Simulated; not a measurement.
System: C₃H₉BO (charge 0, singlet). 
Structure (B3LYP-D3(BJ)/def2-TZVP minimum search):
```xyz
14

B     -0.4653     0.1366    -0.0361
C     -1.5713     1.2266    -0.2775
C     -0.8174    -1.3736     0.2646
O      0.8287     0.5603    -0.0990
C      1.9354    -0.3093     0.0975
H     -2.2102     0.9419    -1.1206
H     -1.1636     2.2191    -0.4719
H     -2.2408     1.2891     0.5874
H     -0.4065    -1.6934     1.2283
H     -0.3758    -2.0413    -0.4832
H     -1.8912    -1.5613     0.2835
H      2.8425     0.2838    -0.0068
H      1.9157    -0.7560     1.0943
H      1.9469    -1.1097    -0.6458
```
Charge 0, spin multiplicity 1.

Total electronic energies in hartree. Valence correlation only, unless marked. No spin-orbit coupling. Non-relativistic. CBS(X,Y): correlation extrapolated as X^-3; Hartree-Fock from the larger set. The bracket is a focal-point correction in the basis named.

```tsv
level	program	energy (Eh)
HF/cc-pwCVTZ	unnamed code	-218.53140
B3LYP/def2-TZVPD	unnamed code	-219.96694
PBE0/def2-QZVPP	unnamed code	___
HSE06-D3(BJ)/def2-TZVPD	unnamed code + dftd3	___
CAM-B3LYP/def2-TZVPD	unnamed code	___
RPA@PBE/cc-pVTZ	unnamed code	-219.93682
MP2/6-31G	unnamed code	-218.80350
MP2/cc-pwCVTZ	unnamed code	-219.41580
RI-MP2/CBS(cc-pVTZ,cc-pVQZ)+[CCSD(T)-MP2]/cc-pVTZ	unnamed code	-219.5995
```

Complete the blanks.


- PBE0/def2-QZVPP, energy (Eh): -219.69737
- HSE06-D3(BJ)/def2-TZVPD, energy (Eh): -219.67485
- CAM-B3LYP/def2-TZVPD, energy (Eh): -219.83989
